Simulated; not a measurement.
Reactions of `FC[SiH]([SiH3])S`.

Isolated molecules relaxed with PBE0-D4/def2-TZVP; ΔE leaves out vibrations. CCSD(T)/CBS is the MP2 limit (def2-TZVPP, def2-QZVPP) plus CCSD(T) − MP2 in def2-TZVPP, frozen cores. This one scheme is used for every species, atoms too. DFT in def2-TZVPP. No spin–orbit coupling; open shells (•) take unrestricted orbitals. Spin–orbit coupling would lower the free atoms: a little for C, F, S, Si. def2 core potentials past Kr. Bonds to As, Br, In are less sure, by a few kJ/mol each and by 10 to 20 or more in all where they break to atoms, as the def2 sets lack core-valence functions. Scalar relativity is left out up to krypton. One conformer a species, not always the lowest.

| reaction | CCSD(T)/CBS(def2) (eV) |
| --- | --- |
| `FC[SiH]([SiH3])S` + `[AsH3]` → `[SiH3][SiH](S)[AsH2]` + `CF` | -0.63 |
| `FC[SiH]([SiH3])S` → `C[Si](F)([SiH3])S` | ? |
| `FC[SiH]([SiH3])S` + `ClC1C=C1` → `[SiH3]C1=CC1Cl` + `FC[SiH2]S` | -0.26 |
| `FC[SiH]([SiH3])S` → `FC[SiH3]` + `[SiH]S` | 1.73 |
| `FC[SiH]([SiH3])S` + H₂ → `[SiH3][SiH2]S` + `CF` | ? |
| `FC[SiH]([SiH3])S` → C• + F• + 7 H• + S• + 2 Si• | 40.01 |
| `FC[SiH]([SiH3])S` + `[SiH3]CC[AsH2]` → `[SiH3][SiH](S)[AsH2]` + `FCCC[SiH3]` | -0.69 |
| `FC[SiH]([SiH3])S` + `[OH][In]([SH])[Br]` → `[SiH3][O][In]([SH])[Br]` + `FC[SiH2]S` | -1.07 |
| `FC[SiH]([SiH3])S` + CH₃OH → `CO[SiH]([SiH3])S` + `CF` | -1.27 |
| `FC[SiH]([SiH3])S` + `C#COCF` → `C#COC[SiH3]` + `FC[SiH](F)S` | ? |

(1) Fill in the missing values. (Best estimate.)

Largest T1 diagnostic: 0.016, for `[SiH]S`.

Answers

(1) Computed: `FC[SiH]([SiH3])S` → `C[Si](F)([SiH3])S`: -2.72 eV; `FC[SiH]([SiH3])S` + H₂ → `[SiH3][SiH2]S` + `CF`: -0.40 eV; `FC[SiH]([SiH3])S` + `C#COCF` → `C#COC[SiH3]` + `FC[SiH](F)S`: -1.99 eV.

Wall times of runs on species here (2 to 14 atoms): PBE0-D4/def2-TZVPP single point (21 runs), 0.05 to 14 s each; PBE0-D4/def2-TZVP vibrational analysis (14 runs), 0.15 s to 10 min each. They ran on 2 to 4 threads of various AMD EPYC, Arm Neoverse and Intel Xeon processors (where recorded). Some hosts were shared, and the program was a development build.
